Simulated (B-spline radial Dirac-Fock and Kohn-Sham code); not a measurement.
**X-ray scattering factor of Db⁸⁰⁺**

System: the Db⁸⁰⁺ ion in the configuration [Ar] 3d7 (predicted ground configuration).

Model: relativistic Hartree-Fock (Dirac-Fock) wave functions, averaged over the configuration. Program: an atomic code on a B-spline grid. f₀ is the Fourier transform of the spherical electron density, S the Waller-Hartree incoherent function, and s = sin θ/λ. The electron scattering factor follows from the Mott-Bethe formula f_e = 0.023934 Å⁻¹·(Z − f₀)/s².

```tsv
s (Å⁻¹)	f₀	S	f_e (Å)
0	25.000	0.000	–
0.05	24.995	0.004	765.933
0.1	24.981	0.017	191.517
0.15	24.958	0.038	85.143
0.2	24.925	0.068	47.913
0.25	24.883	0.106	30.680
0.3	24.832	0.152	21.319
0.35	24.772	0.207	15.675
0.4	24.703	0.269	12.011
0.45	24.625	0.340	9.500
0.5	24.538	0.418	7.703
0.6	24.338	0.598	5.363
0.7	24.105	0.806	3.951
0.8	23.840	1.041	3.035
0.9	23.545	1.302	2.407
1	23.221	1.587	1.957
1.1	22.871	1.893	1.625
1.2	22.495	2.218	1.371
1.4	21.679	2.916	1.017
1.6	20.790	3.664	0.787
1.8	19.846	4.444	0.629
2	18.866	5.241	0.515
2.5	16.367	7.223	0.339
3	13.981	9.080	0.242
3.5	11.868	10.742	0.182
4	10.108	12.199	0.142
5	7.649	14.568	0.093
6	6.261	16.377	0.066
```

f₀ starts at the number of electrons, 25, and has fallen to half at s ≈ 3.35 Å⁻¹. The sum of ⟨r²⟩ over the electrons is 0.2542 bohr². For an ion f_e diverges as s goes to zero, because of the net charge.

Values without a named source are computed, but for edge energies of neutral atoms, which are taken from tables.
